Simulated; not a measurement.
Initial-state core-level shifts of the actinium ion Ac+ when its valence configuration changes from [Rn] 7s2. Method: Dirac Kohn-Sham, BLYP, spin-unpolarised, spherical densities, finite nucleus; open shells are shared between the two j in proportion to 2j + 1; Fermi nuclear charge, rms radius 5.6697 fm; computed with a radial shooting solver on a logarithmic mesh with Libxc functionals. Shifts are changes of the shell-averaged eigenvalues in eV (positive: less bound); the change of the density at the nucleus, which sets a Mossbauer isomer shift, is in e/bohr^3, on a base of 4.848e+06.

valence,2s,4s,5d,6s,density at nucleus
7s1 7p1,-1.269,-1.270,-1.250,-1.215,-126.5
5f0.5 7s0.5 7p1,+1.229,+1.343,+1.219,+0.658,-240.0
5f0.5 7s1.5,+2.440,+2.553,+2.417,+1.844,-117.9
5f0.5 6d1 7s0.5,+3.504,+3.598,+3.471,+2.906,-258.0
7p2,-2.488,-2.491,-2.449,-2.376,-265.4
5f1 7s1,+4.290,+4.493,+4.278,+3.291,-215.3
5f1 7p1,+3.219,+3.430,+3.217,+2.206,-335.5
6d1 7s1,+1.310,+1.293,+1.285,+1.242,-157.5

Timing: 9 timed runs behind this needed 0.23 to 0.29 s of wall time each (median 0.26 s), on one thread (processor not recorded).
